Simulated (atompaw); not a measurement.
**How hard is this erbium (Er) PAW (atompaw) potential?**

```json
{"Element": "erbium (Er)", "Generator": "atompaw 4.2.0.5", "Type": "PAW", "Functional": "PBE", "Relativity": "scalar-relativistic", "Frozen core": "[Kr] 4d10", "Valence charge": "22", "Reference configuration": "4f12 5s2 5p6 5d0 6s1.5 6p0.5", "Partial waves": "5s (bound): rc 1.35 bohr; 6s (bound): rc 2.30 bohr; 5p (bound): rc 2.10 bohr; 6p (bound): rc 3.00 bohr; 5d (bound, empty): rc 3.00 bohr; 5d channel at 1.45 Ry: rc 3.00 bohr; 4f (bound): rc 1.05 bohr; 4f channel at 0.75 Ry: rc 1.05 bohr", "Local potential": "troulliermartins scheme with l = 4 at 0 Ry, radius 2.05 bohr", "Core correction": "smooth core density matched at 2.10 bohr", "Augmentation charge": "besselshape compensation charge, radius 2.80 bohr; PAW radius 3.00 bohr; waves and projectors: custom polynom gramschmidtortho"}
```

The pseudo-atom Hamiltonian at the reference potential is diagonalised in spherical Bessel functions j_l(qr) that vanish at 20 bohr, with q² up to the cutoff. All-electron valence levels (Ry): 5s -3.8708, 6s -0.3146, 5p -1.9978, 6p -0.1090, 5d -0.1074, 4f -0.2876.

How do the lowest levels (Ry) of each channel move with the cutoff, and are there ghosts?

```csv
cutoff (Ry),s #1,s #2,s #3,p #1,p #2,d #1,f #1,f #2,Σ f·Δε (mRy)
8,-3.7504,-0.3131,-0.0182,-1.6909,-0.1088,-0.1051,0.0786,0.1922,6479.5
25,-3.8529,-0.3146,-0.0185,-1.9974,-0.1090,-0.1073,0.0786,0.1921,4433.1
50,-3.8701,-0.3146,-0.0185,-1.9978,-0.1090,-0.1074,0.0786,0.1916,4395.9
100,-3.8708,-0.3146,-0.0185,-1.9978,-0.1090,-0.1074,-0.2738,0.0787,166.3
180,-3.8708,-0.3146,-0.0185,-1.9978,-0.1090,-0.1074,-0.2863,0.0787,15.4
400,-3.8708,-0.3146,-0.0185,-1.9978,-0.1090,-0.1074,-0.2876,0.0787,0.0
```

Result: no extra level below or beside the all-electron valence levels (s, p, d, f tested); 10 mRy is reached at 200 Ry and 1 mRy at 300 Ry.

The atompaw run behind this took 18 s (wall time) on one thread (processor not recorded).
